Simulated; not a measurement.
C₁₀H₁₁F₉N₂O₆S₃⁻, that is 1-ethyl-3-methylimidazolium tris(triflyl)methide with one electron more, relaxed as a doublet with UKS r2SCAN-D4/def2-SVP, starting from the r2SCAN-D4/def2-SVP geometry of the neutral singlet. Force threshold 0.03 eV/Å.

Single mean-field runs in def2-SVP are fitted with def2-universal-jkfit. The highest occupied level of the relaxed charge -1 doublet lies above zero (up to 0.90 eV). By energy differences its removal costs 0.65 eV (each at its own geometry, to the charge 0 singlet, at PBE0-D4/def2-SVP). The relaxation made no stability test and no search for a lower SCF solution.

Start:

```xyz
41

C    -0.260   -3.442    3.294
C     0.330   -2.310    2.471
N     0.288   -2.578    1.028
C     1.300   -3.121    0.269
C     0.865   -3.133   -1.028
N    -0.407   -2.608   -1.033
C    -1.142   -2.186   -2.221
C    -0.731   -2.264    0.217
H    -0.194   -3.190    4.362
H     0.280   -4.387    3.130
H    -1.322   -3.600    3.050
H    -0.201   -1.357    2.622
H     1.387   -2.132    2.719
H     2.242   -3.440    0.709
H     1.359   -3.445   -1.944
H    -0.831   -1.161   -2.485
H    -2.217   -2.192   -2.001
H    -0.933   -2.889   -3.036
H    -1.625   -1.722    0.517
O    -0.772    3.508   -2.697
S    -0.349    2.184   -2.243
O    -1.103    0.983   -2.627
C    -0.110    2.307   -0.538
S     0.206    0.880    0.332
O     0.728   -0.089   -0.661
O    -0.834    0.427    1.277
C     1.713    1.175    1.458
F     2.461    2.172    1.027
F     2.430    0.035    1.399
F     1.357    1.362    2.714
S    -0.388    3.780    0.320
O     0.250    4.942   -0.283
O    -0.177    3.417    1.731
C    -2.252    4.108    0.181
F    -2.904    2.982   -0.104
F    -2.497    5.008   -0.756
F    -2.675    4.568    1.355
C     1.379    1.900   -2.990
F     1.523    2.720   -4.024
F     2.332    2.147   -2.098
F     1.495    0.644   -3.415
```

(1) Estimate the energy that the relaxation releases and the steps that it takes.

(2) Does the start keep its bonding?

(3) Predict the relaxed structure.

## Answers

(1) 81.8 kJ/mol, in 26 steps; 3.3 min on 2 threads of AMD EPYC 7R13 on a shared host and a share (18 GiB) of an NVIDIA H100 80GB HBM3. No frequencies were taken in this run, so the end may be a saddle point.

(2) By distances, no bond broke or formed. The bond that changes most is N3–C8, from 1.34 to 1.42 Å (atoms count from 1).

(3) 
```xyz
41

C    -0.209   -3.465    3.293
C     0.198   -2.212    2.517
N     0.238   -2.403    1.091
C     1.320   -2.899    0.376
C     0.908   -3.176   -0.888
N    -0.460   -2.945   -0.971
C    -1.134   -2.545   -2.178
C    -0.940   -2.549    0.305
H    -0.286   -3.257    4.373
H     0.524   -4.276    3.145
H    -1.185   -3.823    2.929
H    -0.502   -1.384    2.721
H     1.194   -1.859    2.838
H     2.310   -2.978    0.822
H     1.484   -3.498   -1.754
H    -1.077   -1.450   -2.339
H    -2.195   -2.843   -2.128
H    -0.678   -3.055   -3.041
H    -1.634   -1.692    0.319
O    -0.378    3.900   -2.741
S    -0.255    2.500   -2.330
O    -1.166    1.487   -2.865
C    -0.124    2.453   -0.602
S     0.054    0.907    0.147
O     0.400   -0.020   -0.941
O    -0.978    0.587    1.137
C     1.664    1.019    1.175
F     2.372    2.106    0.889
F     2.412   -0.051    0.889
F     1.389    0.997    2.474
S    -0.348    3.830    0.396
O     0.190    5.071   -0.156
O    -0.043    3.406    1.771
C    -2.199    4.101    0.416
F    -2.820    3.038    0.919
F    -2.657    4.325   -0.816
F    -2.478    5.164    1.178
C     1.462    1.956   -2.963
F     1.857    2.839   -3.886
F     2.371    1.934   -1.990
F     1.400    0.759   -3.531
```
Bond lengths: 9 × C–F 1.33 to 1.34 Å; 6 × C–N 1.39 to 1.44 Å; 6 × C–S 1.72 to 1.91 Å; 6 × O–S 1.46 to 1.47 Å; 2 × C–C 1.36 to 1.53 Å; 11 × C–H 1.09 to 1.11 Å.
